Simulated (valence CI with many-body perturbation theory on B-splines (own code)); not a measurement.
# Mc XXXIII: calculated level list

Level of theory: configuration interaction combined with many-body perturbation theory (CI+MBPT): five valence electrons over a frozen Dirac-Fock core [Xe] 4f14 5d10, a basis of 7 s, 7 p, 7 d, 7 f, 4 g, 2 h functions for each j, with the one-electron correlation potential Σ1 (screened to all orders), the two-electron term Σ2, the three-electron term Σ3, Breit, model QED; selected single and double excitations, second order for the rest, scaled by the run's own slope (own B-spline code, finite nucleus).

No measured spectrum was set against this ion. As an estimate, large intervals hold to a few tenths of a per cent, small ones and those within an open d or f shell to about a per cent. Among the levels kept, up to 990 cm⁻¹ of a level comes from second order outside the variational space, and about a tenth of that is noise between levels of different J, which matters for small intervals. The start configuration was taken from a lighter ion of the sequence.

Levels 136 to 180 of 210, with energies above the lowest level, (5f5/2^5) J=5/2. "Leading %" is the weight of the configuration and term that name the level; weights of strongly mixed levels are sums over their largest components and can fall short. In the jj column 3d3/2^4 stands for four electrons in 3d with j = 3/2. Lifetimes count E1, E2, E3, M1 and M2 decay at the calculated energies, and are blank where another channel may lead or the interval is too uncertain; long ones can be off by a factor of two.

```tsv
No.	Configuration	Term	J	E (cm⁻¹)	Leading %	g	Second component	Lifetime	Leading jj
136	5f4 6s	4P	1/2	254220	62	1.702	16 % 5f4 6s 6F	3.18 μs	5f5/2^2 5f7/2^2 6s (95 %)
137	5f4 6s	6S	5/2	254510	35	1.453	19 % 5f4 6s 2D	4.59 μs	5f5/2^2 5f7/2^2 6s (84 %)
138	5f5	4G°	11/2	255050	24	1.154	21 % 5f5 6F°	35.1 μs	5f5/2^2 5f7/2^3 (74 %)
139	5f4 6s	4M	15/2	256780	33	1.003	23 % 5f4 6s 2K	10.2 μs	5f5/2^2 5f7/2^2 6s (99 %)
140	5f5	4D°	1/2	257380	54	0.659	27 % 5f5 2P°	4.63 μs	5f5/2^3 5f7/2^2 (71 %)
141	5f5	4G°	5/2	258260	24	1.029	15 % 5f5 2F°	17.6 μs	5f5/2^2 5f7/2^3 (84 %)
142	5f5	4H°	13/2	258820	39	1.072	36 % 5f5 2K°	47.8 μs	5f5/2^2 5f7/2^3 (92 %)
143	5f5	4H°	11/2	259160	19	1.045	18 % 5f5 4K°	43.6 μs	5f5/2^2 5f7/2^3 (79 %)
144	5f5	4F°	7/2	259180	34	1.002	25 % 5f5 4H°	2.37 μs	5f5/2^2 5f7/2^3 (68 %)
145	5f5	2M°	17/2	259920	41	1.016	37 % 5f5 2L°	113 μs	5f5/2^2 5f7/2^3 (95 %)
146	5f4 6s	4G	7/2	260220	31	0.991	17 % 5f4 6s 4H	1.32 μs	5f5/2^2 5f7/2^2 6s (91 %)
147	5f4 6s	4M	19/2	260270	62	1.087	28 % 5f4 6s 4L	30.9 μs	5f5/2^2 5f7/2^2 6s (98 %)
148	5f4 6s	4F	3/2	261160	39	0.508	29 % 5f4 6s 6G	7.34 μs	5f5/2^2 5f7/2^2 6s (95 %)
149	5f4 6s	4F	5/2	261660	46	0.930	23 % 5f4 6s 4G	3.41 μs	5f5/2^2 5f7/2^2 6s (96 %)
150	5f4 6s	4F	9/2	262210	28	1.173	17 % 5f4 6s 2G	7.81 μs	5f5/2^2 5f7/2^2 6s (87 %)
151	5f5	4D°	7/2	262210	33	1.145	19 % 5f5 4F°	7.40 μs	5f5/2^2 5f7/2^3 (67 %)
152	5f4 6s	4L	17/2	263240	51	1.058	28 % 5f4 6s 2L	36.6 μs	5f5/2^2 5f7/2^2 6s (97 %)
153	5f3 6s2	4I°	11/2	263530	28	1.023	22 % 5f5 2H°	29.2 μs	5f5/2^2 5f7/2^3 (59 %)
154	5f5	2F°	7/2	264380	30	1.056	18 % 5f5 2G°	3.60 μs	5f5/2^2 5f7/2^3 (54 %)
155	5f5	2D°	3/2	264560	28	1.377	17 % 5f5 6P°	16.9 μs	5f5/2^2 5f7/2^3 (83 %)
156	5f4 6s	4H	11/2	264660	42	1.089	30 % 5f4 6s 4I	6.99 μs	5f5/2^2 5f7/2^2 6s (92 %)
157	5f4 6s	4I	13/2	266460	46	1.093	24 % 5f4 6s 4H	14.6 μs	5f5/2^2 5f7/2^2 6s (96 %)
158	5f5	4F°	5/2	266940	24	1.063	18 % 5f5 2F°	11.8 μs	5f5/2^2 5f7/2^3 (83 %)
159	5f5	2H°	9/2	267000	33	1.058	22 % 5f5 4F°	12.6 μs	5f5/2^2 5f7/2^3 (62 %)
160	5f3 6s2	4I°	11/2	267070	32	1.015	22 % 5f5 2H°		5f5/2^2 5f7/2^3 (61 %)
161	5f4 6s	4F	3/2	267510	35	1.018	29 % 5f4 6s 4P	2.05 μs	5f5/2^2 5f7/2^2 6s (98 %)
162	5f4 6s	4F	7/2	267650	35	1.184	24 % 5f4 6s 4D	2.74 μs	5f5/2^2 5f7/2^2 6s (85 %)
163	5f5	2L°	15/2	267790	41	1.052	36 % 5f5 4I°	18.2 μs	5f5/2^2 5f7/2^3 (94 %)
164	5f4 6s	2L	15/2	269470	48	0.990	25 % 5f4 6s 4L	4.34 μs	5f5/2^2 5f7/2^2 6s (94 %)
165	5f5	2O°	23/2	269810	100	1.040		299 μs	5f5/2^2 5f7/2^3 (100 %)
166	5f5	4I°	13/2	272100	52	1.072	20 % 5f5 2I°	22.4 μs	5f5/2^2 5f7/2^3 (93 %)
167	5f4 6s	4S	3/2	272580	36	1.198	29 % 5f4 6s 4F	1.37 μs	5f5/2^2 5f7/2^2 6s (93 %)
168	5f4 6s	2L	17/2	272830	33	1.004	31 % 5f4 6s 2M	21.5 μs	5f5/2^2 5f7/2^2 6s (95 %)
169	5f5	2G°	9/2	272880	29	1.044	18 % 5f5 2H°	9.18 μs	5f5/2^2 5f7/2^3 (46 %)
170	5f5	2F°	7/2	272940	43	1.096	24 % 5f5 4F°	22.1 μs	5f5/2^2 5f7/2^3 (93 %)
171	5f4 6s	2H	9/2	273070	22	1.105	13 % 5f4 6s 4G	2.10 μs	5f5/2^2 5f7/2^2 6s (80 %)
172	5f5	4F°	5/2	273140	21	1.102	18 % 5f5 4G°	16.0 μs	5f5/2^2 5f7/2^3 (85 %)
173	5f4 6s	4F	5/2	274480	29	0.953	24 % 5f4 6s 4G	1.56 μs	5f5/2^2 5f7/2^2 6s (96 %)
174	5f4 6s	2P	1/2	274820	52	0.921	20 % 5f4 6s 4P	1.00 μs	5f5/2^2 5f7/2^2 6s (93 %)
175	5f4 6s	4I	9/2	275000	25	1.000	18 % 5f4 6s 4H	4.19 μs	5f5/2^2 5f7/2^2 6s (96 %)
176	5f5	4I°	9/2	275090	28	0.997	14 % 5f5 4G°	7.63 μs	5f5/2^2 5f7/2^3 (58 %)
177	5f4 6s	2F	7/2	275440	26	1.115	17 % 5f4 6s 4F	1.77 μs	5f5/2^2 5f7/2^2 6s (91 %)
178	5f4 6s	2I	13/2	275660	24	1.141	22 % 5f4 6s 4H	2.26 μs	5f5/2^2 5f7/2^2 6s (85 %)
179	5f4 6s	2I	11/2	275870	28	1.014	15 % 5f4 6s 4K	6.04 μs	5f5/2^2 5f7/2^2 6s (86 %)
180	5f4 6s	4I	15/2	276040	37	1.083	23 % 5f4 6s 2L	4.07 μs	5f5/2^2 5f7/2^2 6s (97 %)
```

Where two levels of one J and parity lie close, their mixing, g and order are uncertain.

Time and hardware: the run behind this needed 21 min (wall time) on one thread of Intel Xeon at 2.3 GHz. The host was shared, so the time is rough.
